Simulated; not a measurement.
Values are calculated unless marked as measured or tabulated.
Spin polarisation of the 5f3 shell in U3+. Start: [Rn] 5f(up 1.5, down 1.5); electrons of 5f are moved from spin down to spin up, other shells keep equal spins. Level of theory: scalar-relativistic Kohn-Sham, PBE, spin-polarised, spherical densities, point nucleus (a radial shooting solver on a logarithmic mesh with Libxc functionals).

moment (Bohr magnetons)  E - E(0) (eV)  e(5f up) (eV)  e(5f down) (eV)  6p down minus up (eV)  6s down minus up (eV)
0                                0.000        -25.717          -25.717                  0.000                 0.000
0.75                            -0.079        -25.920          -25.498                  0.347                  0.436
1.5                             -0.317        -26.108          -25.263                  0.694                  0.873
2.25                            -0.714        -26.281          -25.011                  1.043                  1.312
3                               -1.270        -26.438          -24.744                  1.395                  1.752

At moment 3 the spin-polarisation energy is -1.270 eV and the 5f exchange splitting 1.694 eV, that is 0.565 eV per Bohr magneton; E = -I m^2/4 would give I = 0.564 eV.

Timing: 5 timed runs behind this needed 0.48 s of wall time each, on one thread (processor not recorded).
